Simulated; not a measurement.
Consider the redistribution: `CB[SiH2]OC` + `NC[SiH2]N` → `B[SiH2]OC` + `CC(N)[SiH2]N`.

Isolated molecules relaxed with PBE0-D4/def2-TZVP; ΔE leaves out vibrations. CBS: MP2 limit from def2 TZ/QZ plus the TZ coupled-cluster correction, frozen cores. Functionals use def2-TZVPP. B3LYP here is the variant with VWN-RPA as its local correlation; programs differ in this. One conformer a species, not always the lowest.

`CB[SiH2]OC`:

```xyz
14

C     1.496   -1.028    0.949
B     0.622    0.147    1.465
Si   -0.539    1.325    0.315
O    -0.484    1.002   -1.308
C    -1.044   -0.171   -1.842
H     0.863   -1.918    1.114
H     2.400   -1.208    1.537
H     1.736   -1.011   -0.115
H     0.592    0.360    2.649
H    -0.098    2.741    0.450
H    -1.958    1.232    0.789
H    -2.128   -0.213   -1.675
H    -0.862   -0.182   -2.919
H    -0.595   -1.075   -1.410
```

`NC[SiH2]N`:

Z-matrix (Å, degrees):
```
C
Si 1 1.879
N 1 1.465 2 108.4
H 1 1.101 2 111.2 3 -127.1
H 1 1.095 2 106.9 3 116.8
N 2 1.717 1 106.2 3 -58.5
H 2 1.500 1 107.4 3 65.2
H 2 1.489 1 112.0 3 -177.9
H 3 1.012 1 111.3 2 174.2
H 3 1.013 1 110.5 2 -67.3
H 6 1.007 2 121.3 1 -179.0
H 6 1.010 2 115.6 1 41.2
```

`B[SiH2]OC`:

Cartesian coordinates in Å:
```
B -1.560 1.798 -0.358
Si 0.068 0.638 -0.380
O -0.173 -0.745 0.484
C 0.825 -1.728 0.618
H -2.566 1.512 0.218
H -1.534 2.839 -0.949
H 0.434 0.300 -1.793
H 1.236 1.392 0.178
H 1.126 -2.131 -0.357
H 1.717 -1.330 1.117
H 0.426 -2.545 1.222
```

`CC(N)[SiH2]N`:

```xyz
15

C     0.898    1.408   -0.953
C     0.629    0.037   -0.359
N     1.204   -0.046    0.985
Si   -1.221   -0.269   -0.146
N    -1.476   -1.568    0.962
H     0.492    2.195   -0.313
H     1.974    1.586   -1.059
H     0.452    1.507   -1.946
H     1.037   -0.723   -1.046
H     2.193    0.181    0.968
H     1.117   -0.990    1.343
H    -1.842   -0.682   -1.437
H    -1.838    1.014    0.304
H    -2.164   -2.268    0.744
H    -1.456   -1.384    1.953
```

```json
{"level": "PBE-D4", "ΔE (kJ/mol)": "52.7", "difference from CCSD(T)/CBS": "8.9"}
{"level": "r2SCAN-D4", "ΔE (kJ/mol)": "51.9", "difference from CCSD(T)/CBS": "8.1"}
{"level": "PBE0-D4", "ΔE (kJ/mol)": "50.9", "difference from CCSD(T)/CBS": "7.1"}
{"level": "ωB97M-V", "ΔE (kJ/mol)": "47.7", "difference from CCSD(T)/CBS": "3.9"}
{"level": "B2PLYP", "ΔE (kJ/mol)": "47.1", "difference from CCSD(T)/CBS": "3.3"}
{"level": "PBE", "ΔE (kJ/mol)": "53.7", "difference from CCSD(T)/CBS": "9.9"}
{"level": "r2SCAN", "ΔE (kJ/mol)": "52.0", "difference from CCSD(T)/CBS": "8.2"}
{"level": "PBE0", "ΔE (kJ/mol)": "51.5", "difference from CCSD(T)/CBS": "7.7"}
{"level": "B3LYP", "ΔE (kJ/mol)": "50.4", "difference from CCSD(T)/CBS": "6.6"}
{"level": "HF/def2-TZVPP", "ΔE (kJ/mol)": "41.3", "difference from CCSD(T)/CBS": "-2.5"}
{"level": "SCS-MP2/def2-TZVPP", "ΔE (kJ/mol)": "40.8", "difference from CCSD(T)/CBS": "-3.0"}
{"level": "CCSD/def2-TZVPP", "ΔE (kJ/mol)": "42.9", "difference from CCSD(T)/CBS": "-0.9"}
{"level": "MP2/def2-QZVPP", "ΔE (kJ/mol)": "43.2", "difference from CCSD(T)/CBS": "-0.6"}
{"level": "HF/CBS(def2)", "ΔE (kJ/mol)": "41.3", "difference from CCSD(T)/CBS": "-2.5"}
{"level": "MP2/CBS(def2)", "ΔE (kJ/mol)": "43.6", "difference from CCSD(T)/CBS": "-0.2"}
{"level": "CCSD/CBS(def2)", "ΔE (kJ/mol)": "43.7", "difference from CCSD(T)/CBS": "-0.1"}
{"level": "CCSD(T)/CBS", "ΔE (kJ/mol)": "43.8", "difference from CCSD(T)/CBS": "0"}
```

Largest T1 diagnostic among the species: 0.011.

CCSD(T)/CBS has its own doubt, a few kJ/mol and more with outer-core shells, so smaller differences from it don't rank the levels.

Wall times of runs on species here (11 to 15 atoms): PBE-D4/def2-TZVPP single point (4 runs), 1.9 to 3.4 s each; r2SCAN-D4/def2-TZVPP single point (4 runs), 3.2 to 6.5 s each; B97M-V/def2-TZVPP single point (2 runs), 11 to 13 s each; MP2/def2-QZVPP single point (4 runs), 16 to 37 s each; PBE0-D4/def2-TZVP relaxation (4 runs), 22 to 48 s each; CCSD(T)/def2-TZVPP single point (4 runs), 80 s to 12 min each. They ran on 2 to 4 threads of Arm Neoverse V1 or Arm Neoverse V2. The hosts were shared with other jobs. The program was a development build.
